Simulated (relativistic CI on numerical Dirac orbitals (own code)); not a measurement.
Calculated at this level of theory: Dirac-Coulomb-Breit CI, separate exchange-only KLI orbitals for each configuration, model QED, unscaled Slater integrals (own radial code, finite nucleus).

CI space (outside the closed core [Ne]): 3s2.3p6.3d9, 3s2.3p5.3d10, 3s.3p6.3d10, 3s2.3p6.3d8.4s, 3s2.3p6.3d8.4p, 3s2.3p6.3d8.4d, 3s2.3p4.3d10.4s, 3s2.3p5.3d9.4s, 3s2.3p6.3d8.4f, 3s2.3p4.3d10.4p, 3s2.3p6.3d7.4s2, 3s2.3p5.3d9.4p, 3s2.3p4.3d10.4d, 3s2.3p6.3d7.4s.4p, 3s.3p5.3d10.4s, 3s2.3p5.3d9.4d, 3s2.3p6.3d7.4s.4d, 3s2.3p6.3d8.5s, 3s2.3p6.3d7.4p2, 3s2.3p5.3d8.4s2, 3s2.3p5.3d9.4f, 3s.3p5.3d10.4p, 3s2.3p6.3d8.5p, 3s.3p6.3d9.4s, 3s2.3p6.3d7.4p.4d, 3s2.3p6.3d8.5d, 3s2.3p5.3d8.4s.4p, 3s.3p5.3d10.4d, 3s2.3p6.3d8.5f, 3s2.3p6.3d8.5g, 3s2.3p6.3d7.4d2, 3s2.3p5.3d8.4s.4d, 3s.3p6.3d9.4p, 3p6.3d10.4s, 3s2.3p5.3d8.4p2, 3s2.3p4.3d9.4s2. Levels of other configurations are missing.

At this charge energies of transitions that change n are usually good to better than 1 %, and those within a shell (Δn = 0) to a few per cent.

Outline of the computed level scheme of Bh LXXXI. Lowest level of each configuration: 3s2.3p6.3d9 2D_5/2 at 0.00 eV; 3s2.3p5.3d10 2P°_3/2 at 1022.42 eV; 3s.3p6.3d10 2S_1/2 at 3575.76 eV; 3s2.3p6.3d8.4s 4F_9/2 at 3722.75 eV; 3s2.3p6.3d8.4p 4D°_7/2 at 3910.23 eV; 3s2.3p5.3d9.4s 4F°_9/2 at 4717.37 eV.

Some strong electric-dipole decays among the lowest 45 levels: 3s.3p6.3d10 2S_1/2 → 3s2.3p5.3d10 2P°_3/2 (1.5e+14 s⁻¹); 3s2.3p5.3d10 2P°_1/2 → 3s2.3p6.3d9 2D_3/2 (1.4e+14 s⁻¹); 3s2.3p6.3d8.4p 2P°_3/2 → 3s2.3p6.3d9 2D_5/2 (1.2e+14 s⁻¹); 3s2.3p6.3d8.4p 2D°_5/2 → 3s2.3p6.3d9 2D_5/2 (1.0e+14 s⁻¹); 3s2.3p6.3d8.4p 2D°_3/2 → 3s2.3p6.3d9 2D_3/2 (9.8e+13 s⁻¹); 3s2.3p6.3d8.4p 2F°_7/2 → 3s2.3p6.3d9 2D_5/2 (7.9e+13 s⁻¹); 3s2.3p6.3d8.4p 2D°_5/2 → 3s2.3p6.3d9 2D_5/2 (6.6e+13 s⁻¹); 3s2.3p6.3d8.4p 2F°_7/2 → 3s2.3p6.3d9 2D_5/2 (6.3e+13 s⁻¹).

LS names give the leading component of a level, which can be under half, so a name can repeat, a term be missing and a line seem to break the LS rules.

The calculation behind this took 4 s on one thread (processor not recorded).
